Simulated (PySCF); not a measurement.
Choosing a molecule for a target property.

Each SMILES stands for a single optimised conformer of the isolated species, non-relativistic unless stated; the electronic structure was computed with PySCF and density fitting.

The conformers computed, where there is a choice (atom-mapped SMILES and torsion angles):
- `[CH3:1][CH2:2][c:3]1[cH:4][c:5]([CH3:6])[n:7][n:8][n:9]1`: C1–C2–C3–C4 -85°
- `[CH3:1][O:2][C:3](=[O:4])[c:5]1[cH:6][n:7]([CH3:8])[n:9][n:10]1`: C1–O2–C3–O4 0°, O2–C3–C5–C6 180°
- `[CH3:1][CH2:2][c:3]1[cH:4][cH:5][n:6][n:7][c:8]1[S:9][CH3:10]`: C1–C2–C3–C4 95°, N7–C8–S9–C10 1°
- `[CH2:1]=[CH:2][n:3]1[c:4]([CH3:5])[n:6][n:7][c:8]1[CH3:9]`: C1–C2–N3–C4 6°
- `[cH:1]1[cH:2][n:3]([CH:4]2[CH2:5][CH2:6][CH2:7]2)[n:8][n:9]1`: C2–N3–C4–C5 -128°
- `[CH3:1][O:2][C:3](=[O:4])[c:5]1[cH:6][cH:7][p:8][cH:9][n:10]1`: C1–O2–C3–O4 0°, O2–C3–C5–C6 180°
- `[CH:1]#[C:2][CH2:3][C@@:4]([F:5])([CH2:6][F:7])[SiH2:8][CH3:9]`: C2–C3–C4–F5 177°, C3–C4–C6–F7 156°, C3–C4–Si8–C9 155°

(1) Wanted: HOMO energy between -7 eV and -6.7 eV (PBE0/pcSseg-1) and HOMO–LUMO gap below 5.3 eV (PBE0/pcSseg-1), at GFN2-xTB geometries. Which candidate meets both?
A. `F[C@](CF)([SiH2]C)CC#C`
B. `C1=CN(C2CCC2)N=N1`
C. `n1nc(SC)c(CC)cc1`
D. `CCC1=NN=NC(C)=C1`
E. `COC(=O)c1cn(C)nn1`
F. `O(C(=O)c1ccpcn1)C`
G. `C=Cn1c(C)nnc1C`

(2) Wanted: smallest rotational constant above 1 GHz (GFN2-xTB) and dipole moment above 2 D (PBE0/pcSseg-1), at GFN2-xTB geometries. Which candidate meets both?
A. `COC(=O)c1cn(C)nn1`
B. `COC(=O)c1ncpcc1`
C. `CCC1=NN=NC(C)=C1`
D. `c1(n(c(nn1)C)C=C)C`

Results:

(1) D. Computed values:
```
               species  HOMO energy  HOMO–LUMO gap
F[C@](CF)([SiH2]C)CC#C     -8.07 eV        8.62 eV
     COC(=O)c1cn(C)nn1     -7.85 eV        6.93 eV
     C1=CN(C2CCC2)N=N1     -7.48 eV        7.49 eV
     O(C(=O)c1ccpcn1)C     -7.29 eV        4.71 eV
        C=Cn1c(C)nnc1C     -7.17 eV        6.30 eV
      CCC1=NN=NC(C)=C1     -6.84 eV        5.20 eV
      n1nc(SC)c(CC)cc1     -6.60 eV        5.36 eV
```

(2) D. Computed values:
| species | smallest rotational constant | dipole moment |
| --- | --- | --- |
| COC(=O)c1ncpcc1 | 0.551 GHz | 0.21 D |
| COC(=O)c1cn(C)nn1 | 0.637 GHz | 3.26 D |
| CCC1=NN=NC(C)=C1 | 0.942 GHz | 5.41 D |
| c1(n(c(nn1)C)C=C)C | 1.023 GHz | 5.23 D |

Cost: 7 timed runs behind this (PBE0/pcSseg-1 NMR shielding; inputs of 16 to 20 atoms) took 29 s to 2.1 min of wall time each (median 38 s), on one thread of Arm Neoverse V2 (where recorded). Some hosts were shared, so the times are rough.
